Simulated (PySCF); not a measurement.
**Electronic structure of Ra⁶²⁺ (radium, charge +62) at the UHF level**

Configuration: [Ar] 3d8, high-spin 3F determinant. Calculation: PySCF 2.14, in an uncontracted even-tempered set (16 s from 18 bohr⁻², ratio 2.5; 10 p from 23 bohr⁻², ratio 2.5; 7 d from 23 bohr⁻², ratio 2.5; 4 f from 91 bohr⁻², ratio 2.7; 3 g from 140 bohr⁻², ratio 2.7); the non-relativistic Hamiltonian (point nucleus).

```json
{
 "Total energy": "-19606.601928 hartree",
 "One-electron energy": "-22201.9062 hartree",
 "Hartree (Coulomb) energy": "2848.4035 hartree",
 "Exchange energy": "-253.0992 hartree",
 "Kinetic energy": "19610.52180 hartree",
 "⟨S²⟩": "2.0001",
 "⟨L²⟩": "12.001",
 "Sum of ⟨r⟩": "3.014 bohr",
 "Sum of ⟨r²⟩": "0.4832 bohr²",
 "Density at the nucleus (Gaussians lack the cusp)": "483000 bohr⁻³",
 "Spin density at the nucleus": "-5.01 bohr⁻³"
}
```

| shell | electrons | mean orbital energy (eV) | spread (eV) | rms radius, mean of both spins (bohr) |
| --- | --- | --- | --- | --- |
| 1s α | 1 | -96224.3 | 0 | 0.0199 |
| 1s β | 1 | -96223.6 | 0 | 0.0199 |
| 2s α | 1 | -19900.7 | 0 | 0.0776 |
| 2s β | 1 | -19874.9 | 0 | 0.0776 |
| 2p α | 3 | -19359.0 | 0 | 0.0666 |
| 2p β | 3 | -19334.8 | 0 | 0.0666 |
| 3s α | 1 | -7599.5 | 0 | 0.186 |
| 3s β | 1 | -7577.6 | 0 | 0.186 |
| 3p α | 3 | -7354.9 | 0 | 0.177 |
| 3p β | 3 | -7325.2 | 0 | 0.177 |
| 3d α | 5 | -6928.9 | 9.504 | 0.153 |
| 3d β | 3 | -6911.3 | 0 | 0.153 |

A non-relativistic calculation at this Z misses sizeable relativistic shifts. Spin-orbit coupling is strong in this species (close to jj coupling), so the high-spin LS determinant is a model state, not a physical level.

Spin-orbit constants ζ (cm⁻¹) from the X2C one-electron operator on these orbitals (non-relativistic here): bare nucleus, nucleus screened by l(l+1)(2l+1)/3 electrons, and screened by the Breit-Pauli mean field of the electrons.

| shell | bare | screened nucleus | mean field |
| --- | --- | --- | --- |
| 2p | 9815000 | 9592000 | 9479000 |
| 3p | 2276000 | 2224000 | 2195000 |
| 3d | 518000 | 459100 | 454400 |

To first order the Landé constant is A = -227200 cm⁻¹, so the lowest level has J = 4 and lies 84.5 eV below the centre of the term. This holds in LS coupling only, and this species is close to jj coupling.
